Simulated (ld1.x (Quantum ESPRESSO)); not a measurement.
Br (Z = 35) RRKJ: all-electron and pseudo phase curves

ld1.x (Quantum ESPRESSO) 7.5 input, shortened:

```
&input
   title='Br', zed=35., rel=1, dft='PZ', iswitch=3,
   config='[Ar] 3d10 4s2 4p4 4d-2'
 /
 &inputp
   pseudotype=2, tm=.false., lloc=2,
   nlcc=.false.
 /
3
4S  1  0   2.00   0.00  1.25  1.25  0.0
4P  2  1   4.00   0.00  1.55  1.55  0.0
4D  3  2  -2.00  -0.10  1.20  1.20  0.0
 &test
   configts(1)='4s2 4p4'
 /
```

The phase is arctan(r·u′/u) with u = r·R(r), unwrapped; energies in Ry, scanned from -4 to 5 Ry. A pole is an energy at which the radial function vanishes at the test radius. The pseudo phase is shifted by a multiple of π to meet the all-electron one at the reference energy, and phase errors are pseudo minus all-electron; the curves can meet again beyond the range given. Levels narrower than the energy grid can be missing from the lists of poles.

```json
{"channel": "s", "radius (bohr)": "1.69", "reference energy (Ry)": "-2.25", "poles, all-electron": "1.65", "poles, pseudo": "-0.30, 2.18", "unbroken range about the reference energy with phases within 0.05 rad": "below -0.6", "phase error 1 Ry above the reference energy (rad)": "-0.011"}
{"channel": "p", "radius (bohr)": "1.69", "reference energy (Ry)": "-1.30", "poles, all-electron": "3.62", "poles, pseudo": "3.42", "unbroken range about the reference energy with phases within 0.05 rad": "the whole range", "phase error 1 Ry above the reference energy (rad)": "-0.003"}
{"channel": "d", "radius (bohr)": "1.69", "reference energy (Ry)": "-0.10", "poles, all-electron": "none", "poles, pseudo": "1.70", "unbroken range about the reference energy with phases within 0.05 rad": "below 0.6", "phase error 1 Ry above the reference energy (rad)": "-0.201"}
```

Note: ghost states, extra bound levels that the all-electron valence spectrum of the same l lacks: s at -1351.1 eV, p at -519.1 eV. A true bound ghost makes a file unfit for plane-wave use.

Phases in the s channel:

```
E (Ry)  all-electron  pseudo
 -4.00         0.830   0.822
 -3.76         0.727   0.718
 -3.52         0.591   0.582
 -3.28         0.413   0.404
 -3.04         0.184   0.177
 -2.80        -0.086  -0.090
 -2.56        -0.364  -0.366
 -2.32        -0.615  -0.615
 -2.08        -0.816  -0.816
 -1.84        -0.971  -0.973
 -1.60        -1.088  -1.093
 -1.36        -1.178  -1.187
 -1.12        -1.249  -1.264
 -0.88        -1.305  -1.330
 -0.64        -1.352  -1.394
 -0.40        -1.390  -1.487
 -0.16        -1.423  -2.806
  0.08        -1.450  -4.465
  0.32        -1.475  -4.546
  0.56        -1.496  -4.587
  0.80        -1.515  -4.615
  1.04        -1.533  -4.638
  1.28        -1.549  -4.657
  1.52        -1.563  -4.674
  1.76        -1.577  -4.689
  2.00        -1.589  -4.703
  2.24        -1.601  -4.715
  2.48        -1.613  -4.727
  2.72        -1.624  -4.739
  2.96        -1.635  -4.749
  3.20        -1.645  -4.759
  3.44        -1.655  -4.769
  3.68        -1.666  -4.779
  3.92        -1.676  -4.788
  4.16        -1.686  -4.797
  4.40        -1.696  -4.806
  4.64        -1.707  -4.815
  4.88        -1.718  -4.824
```

Timing: the calculation behind this took 1.3 s on one thread (processor not recorded).
